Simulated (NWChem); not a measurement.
# AlH$_{3}$SF$_{2}$; SMILES of its parts S.[F][AlH][F]

```xyz
7

Al     0.0545     0.7765    -0.4979
H     -0.1625     0.9609    -2.0440
F      1.5777     1.0029     0.1630
F     -1.2161     1.0479     0.5605
S      0.0796    -1.7397    -0.0394
H      1.1853    -1.5677     0.7216
H     -0.7629    -1.5376     1.0002
```
Atoms are numbered in this order, from 1.

All runs: NWChem. All runs use the structure optimised with PBE0/def2-SVP. GIAO values for the isolated, static molecule; σ is the absolute isotropic shielding, δ = σ(reference) − σ with the isolated reference molecule computed at the same levels (19F: trichlorofluoromethane, 1H: tetramethylsilane).

| level | σ Al1 (ppm) | δ H2 (ppm) | δ F3 (ppm) | σ S5 (ppm) | δ H6 (ppm) |
|---|---|---|---|---|---|
| PBE/pcSseg-1 | (withheld) | (withheld) | (withheld) | (withheld) | (withheld) |
| PBE0/pcSseg-1 | 478.2 | 4.19 | -156.0 | 661.3 | 2.88 |
| LDA (Slater exchange, VWN5)/pcSseg-1 | 444.4 | 4.62 | -159.5 | 643.6 | 2.75 |

Question: What belongs in the gaps?

Answer: 
- PBE/pcSseg-1, σ Al1 (ppm): 463.7
- PBE/pcSseg-1, δ H2 (ppm): 4.34
- PBE/pcSseg-1, δ F3 (ppm): -163.3
- PBE/pcSseg-1, σ S5 (ppm): 638.2
- PBE/pcSseg-1, δ H6 (ppm): 2.65
